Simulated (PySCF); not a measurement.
From one molecule to another.

First species: C₂H₄BP.
SMILES: `C#CBP`

Second species: p-bromotoluene, C7H7Br.
SMILES: `Cc1ccc(Br)cc1`

Levels: PBE0/def2-SVPD for dipole moment, HOMO energy, LUMO energy, HOMO–LUMO gap, static isotropic polarisability and electronic spatial extent ⟨r²⟩ about the centre of nuclear charge; TDDFT PBE0/def2-SVPD for lowest singlet excitation; TDA PBE0/def2-SVPD for lowest triplet excitation (Tamm–Dancoff); ΔSCF PBE0/def2-SVPD for vertical ionisation energy; PBE0-D3(BJ)/def2-SVP for rotational constant A and rotational constant C. Geometries: PBE0-D3(BJ)/def2-SVP. Each species is one conformer at its optimised geometry, gas phase, non-relativistic unless stated. Electronic properties by PySCF.

Dipoles, sizes and rotational constants follow the conformer. The torsions of the flexible species, by atom-mapped SMILES:
- `[CH:1]#[C:2][BH:3][PH2:4]`: H–P4–B3–C2 41°, H–P4–B3–C2 144°

```json
{"property": "dipole moment", "column X": "0.96 D", "column Y": "2.29 D"}
{"property": "HOMO energy", "column X": "-7.35 eV", "column Y": "-6.86 eV"}
{"property": "LUMO energy", "column X": "-2.30 eV", "column Y": "-0.62 eV"}
{"property": "HOMO–LUMO gap", "column X": "5.05 eV", "column Y": "6.24 eV"}
{"property": "lowest singlet excitation", "column X": "3.80 eV", "column Y": "5.08 eV"}
{"property": "lowest triplet excitation (Tamm–Dancoff)", "column X": "3.03 eV", "column Y": "3.88 eV"}
{"property": "static isotropic polarisability", "column X": "68.9 au", "column Y": "104.5 au"}
{"property": "vertical ionisation energy", "column X": "9.34 eV", "column Y": "8.60 eV"}
{"property": "electronic spatial extent ⟨r²⟩ about the centre of nuclear charge", "column X": "487 bohr²", "column Y": "1799 bohr²"}
{"property": "rotational constant A", "column X": "26.809 GHz", "column Y": "5.524 GHz"}
{"property": "rotational constant C", "column X": "2.425 GHz", "column Y": "0.573 GHz"}
```

Q: Which column belongs to which species?

A: Column X is the first species and column Y the second. The first has 8 atoms and 36 electrons, the second 15 and 84.

Q: How does each property change from the first species to the second?

A: dipole moment +1.33 D; HOMO energy +0.49 eV; LUMO energy +1.68 eV; HOMO–LUMO gap +1.19 eV; lowest singlet excitation +1.28 eV; lowest triplet excitation (Tamm–Dancoff) +0.85 eV; static isotropic polarisability +35.6 au; vertical ionisation energy -0.74 eV; electronic spatial extent ⟨r²⟩ about the centre of nuclear charge +1312 bohr²; rotational constant A -21.285 GHz; rotational constant C -1.852 GHz.

On the first: The polarisability is 10.20 Å³ as a volume (1 au = 0.148185 Å³), or 1.91 au for each of the 36 electrons. The ΔSCF ionisation energy exceeds −ε(HOMO) by 1.99 eV with PBE0.

On the second: The polarisability is 15.49 Å³ as a volume (1 au = 0.148185 Å³), or 1.24 au for each of the 84 electrons. In wavenumbers S1 is 41000 cm⁻¹ (1 eV = 8065.54 cm⁻¹). The calculation is non-relativistic and has no spin–orbit coupling, an omission that weighs most on bromine.

Wall times with 8 to 15 atoms in the input: PBE0-D3(BJ)/def2-SVP geometry optimisation (2 runs), 9.1 to 56 s each; TDDFT PBE0/def2-SVPD (2 runs), 25 s to 1.7 min each. They ran on one thread (processor not recorded). Each time covers all that its run computed.
